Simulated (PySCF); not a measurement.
Telling isomers of C$_{7}$H$_{8}$ apart by NMR

- GIAO PBE0/pcSseg-1 shieldings
- coordinates at the GFN2-xTB level
- program: PySCF 2.14
- fast rotation and ring inversion assumed for equivalent nuclei, non-relativistic, no solvent, one computed conformer

Shifts are taken against calculated references (same method and geometry level): ¹H (σ = 31.72 ppm) and ¹³C (σ = 186.93 ppm) vs TMS. Where no couplings were computed, multiplicities follow the n + 1 count of equivalent neighbours, and m marks all less simple cases (inequivalent or close neighbours, rings, F or P nearby). Shifts are as computed. Against solution values, carbons near 30 ppm lie about +3 ppm off and those near 130 ppm about +5 ppm. Of 1211 compounds with measured shifts, 218 miss one by over three times the rms of a fit or turn the order of signals round; such compounds aren't used in these exercises.

(1) Tabulate the signals of `Cc1ccccc1`, `C=CCC=C1C=C1` and their relative energies.

(2) What is the quickest way to tell Cc1ccccc1 from C=CCC=C1C=C1?

## Answers

(1) 
| SMILES | carbon types | δC | δH | E rel. (kcal/mol) |
| --- | --- | --- | --- | --- |
| Cc1ccccc1 | 1×C 5×CH 1×CH3 | 143.4, 134.3, 134.0, 130.7, 24.3 | 7.56 (m, 2H), 7.49 (m, 2H), 7.43 (m, 1H), 2.51 (s, 3H) | 0.0 |
| C=CCC=C1C=C1 | 1×C 4×CH 2×CH2 | 149.6, 142.6, 141.7, 118.3, 116.7, 82.6, 43.2 | 8.30 (m, 1H), 8.21 (m, 1H), 6.06 (m, 1H), 5.27 (m, 1H), 5.09 (m, 1H), 4.26 (t, 1H), 2.89 (m, 2H) | 99.0 |

Energies are electronic energies at PBE0/pcSseg-1 on these geometries, without zero-point or thermal terms, each for the one conformer computed, which needn't be the lowest.

(2) Count the carbon signals: 5 against 7. The first has a methyl carbon on an aromatic ring (CH3) at 24.3 ppm, the second a terminal =CH2 carbon at 118.3 ppm. Their most deshielded carbons lie at 143.4 and 149.6 ppm. In the proton spectra the most deshielded non-exchanging signals are 7.56 (m, 2H) and 8.30 (m, 1H).

Time and hardware: of two timed runs behind this (PBE0/pcSseg-1 NMR shielding; inputs of 15 atoms), the shorter needed 14 s of wall time and the longer 17 s, on one thread of Arm Neoverse V1 (where recorded). Some hosts were shared with other jobs.
